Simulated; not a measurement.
Reactions of C$_{2}$H$_{4}$F$_{2}$N$_{2}$, SMILES `NC(F)=NCF`.

Gas-phase electronic energies from the program, PBE0-D4/def2-TZVP geometries. CBS: MP2 limit from def2 TZ/QZ plus the TZ coupled-cluster correction, frozen cores. This one scheme is used for every species, atoms too. For atomizations the MP2-based limit and the directly extrapolated one differ by several kJ/mol either way, and by 10 to 25 for some Ge, Se and Sn compounds, so smaller differences from it don't rank the levels. Double bonds are as drawn, so ΔE can hold a change between cis and trans. Functionals use def2-TZVPP. B3LYP here is the variant with VWN-RPA as its local correlation; programs differ in this. Open shells (•) are unrestricted, without spin–orbit coupling. Spin–orbit coupling would lower the free atoms: a little for C, F. One conformer a species, not always the lowest.

| reaction | PBE0-D4 (eV) | B3LYP-D4 (eV) | MP2/CBS(def2) (eV) | HF/CBS(def2) (eV) |
| --- | --- | --- | --- | --- |
| `N/C(F)=N/CF` + `N[SiH](O)F` → `N[SiH](F)OCF` + `N=C(N)F` | 0.06 | 0.02 | 0.09 | -0.04 |
| `N/C(F)=N/CF` + H₂ → `F/C=N\CF` + NH₃ | -0.15 | -0.19 | -0.20 | -0.30 |
| `N/C(F)=N/CF` → `C=NC(N)(F)F` | 0.20 | 0.19 | 0.10 | 0.08 |
| `N/C(F)=N/CF` → `[CH]F` + `N=C(N)F` | 3.93 | 3.67 | 3.92 | 3.23 |
| `N/C(F)=N/CF` → `FC1(F)NCN1` | 0.43 | 0.68 | 0.48 | 0.58 |
| `N/C(F)=N/CF` + `O[SiH2]O` → `O[SiH2]OCF` + `N=C(N)F` | 0.07 | 0.03 | 0.10 | -0.03 |
| `N/C(F)=N/CF` → 2 C• + 2 F• + 4 H• + 2 N• | 41.20 | 40.99 | 41.91 | 26.89 |

**Question.** Give the CCSD(T)/CBS values in the same order. (An estimate is asked.)

**Answer.** The program gave: 0.05, -0.27, 0.03, 3.64, 0.46, 0.06, 40.64 eV.

Largest T1 diagnostic: 0.018, for `[CH]F`.

Wall times of runs on species here (2 to 11 atoms): PBE0-D4/def2-TZVPP single point (12 runs), 0.05 to 3.9 s each; PBE0-D4/def2-TZVP vibrational analysis (9 runs), 0.15 s to 2.1 min each. They ran on 2 to 4 threads of various AMD EPYC and Arm Neoverse processors (where recorded). Some hosts were shared, and the program was a development build.
